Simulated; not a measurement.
Harmonic frequencies (cm⁻¹) at PBE0-D4/def2-TZVP from the program: 168, 207, 224, 326, 509, 610, 703, 728, 754, 890, 942, 1517, 2096, 2700, 3884.

Each molecule was computed in one conformer, which needn't be the lowest.

Question: Which molecule is it?
A. `[NH2][Al]([F])[PH2]`
B. `O/C=C(\O)F`
C. `[OH][GeH]1[BH][O]1`
D. `CSP`

Answer: C.

Wall times of runs on species here: PBE0-D4/def2-TZVP vibrational analysis (4 runs), 74 to 89 s each. They ran on 2 threads of various Arm Neoverse and Intel Xeon processors. Shared hosts; development build.
